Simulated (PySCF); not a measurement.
# B(NCMe)F3: computed shieldings and shifts

B(NCMe)F3, C2H3BF3N, point group C3.

Geometry:
```csv
atom,x (Å),y (Å),z (Å)
B1,0.053,0.005,-2.234
N2,0.034,-0.003,-0.475
C3,0.011,-0.010,0.673
C4,-0.026,-0.020,2.118
H5,-1.069,-0.077,2.459
H6,0.432,0.900,2.507
H7,0.527,-0.890,2.498
F8,1.377,0.013,-2.504
F9,-0.612,1.146,-2.514
F10,-0.601,-1.141,-2.524
```

GIAO calculations in PySCF on the PBE0-D3(BJ)/def2-SVP structure: isolated species, non-relativistic, equivalent atoms averaged; basis pcSseg-1.

(1) Give the isotropic shieldings (ppm) with B3LYP, PBE0.

(2) And the chemical shifts, against references computed in the same way?

(3) Which part of the shielding of F8/F9/F10 depends on the functional?

(4) What couplings does B3LYP/pcJ-1 (spin–dipole term only in couplings to heteroatoms) give?

## Answers

(1) 
| atoms | environment | B3LYP | PBE0 |
| --- | --- | --- | --- |
| F8/F9/F10 | fluorine bonded to B | 316.2 | 319.2 |
| N2 | nitrogen bonded to C, B | 19.0 | 23.4 |
| C3 | carbon bonded to C, N | 69.6 | 72.9 |
| C4 | carbon bonded to C, 3 H | 179.3 | 183.8 |
| B1 | boron bonded to 3 F, N | 98.4 | 101.2 |
| H5/H6/H7 | hydrogen on a carbon bonded to C | 29.21 | 29.08 |
| HOMO–LUMO gap (eV) | – | 8.64 | 9.26 |

(2) 
```
    atoms  nucleus, reference   B3LYP    PBE0
F8/F9/F10          19F, CFCl3  -144.2  -142.0
       N2            15N, NH3   244.5   242.3
       C3            13C, TMS   109.7   111.5
       C4            13C, TMS    -0.1     0.6
       B1       11B, BF3·OEt2    -0.6    -0.5
 H5/H6/H7             1H, TMS    2.17    2.19
```

(3) Diamagnetic: B3LYP 470, PBE0 469 ppm; paramagnetic: B3LYP -154, PBE0 -150 ppm. The diamagnetic part, set mainly by inner electrons, hardly moves; the paramagnetic part goes with low-lying magnetically allowed excitations and carries the spread.

(4) 1J(C4,H5) = 145.4, 1J(C3,C4) = 71.4, 1J(B1,F8) = -51.1, 1J(N2,C3) = -41.1, 1J(B1,N2) = -9.8, 2J(N2,F8) = -36.6, 2J(F8,F9) = -35.0, 2J(H5,H6) = -18.6, 2J(C3,H5) = -10.3, 2J(B1,C3) = 3.3, 3J(C3,F8) = 8.4, 3J(N2,H5) = -2.4 Hz (averaged over equivalent pairs; isotopes 13C, 1H, 11B, 19F, 15N).

Unscaled 19F shifts against computed CFCl3 carry errors that often reach 10 to 50 ppm. Experimental scales use liquid or dissolved standards, which lie at an offset from isolated NH3 (liquid NH3: subtract about 20 ppm). Unscaled 15N shifts of sp2 nitrogen come out 20 to 40 ppm too high even then.

Wall times with 10 atoms in the input: B3LYP/pcSseg-1 NMR shielding, 9.2 s; PBE0/pcSseg-1 NMR shielding, 15 s; B3LYP/pcJ-1 indirect spin-spin coupling, 37 s. They ran on one thread of Arm Neoverse V1. This isn't a like-for-like benchmark. The hosts were shared with other jobs.
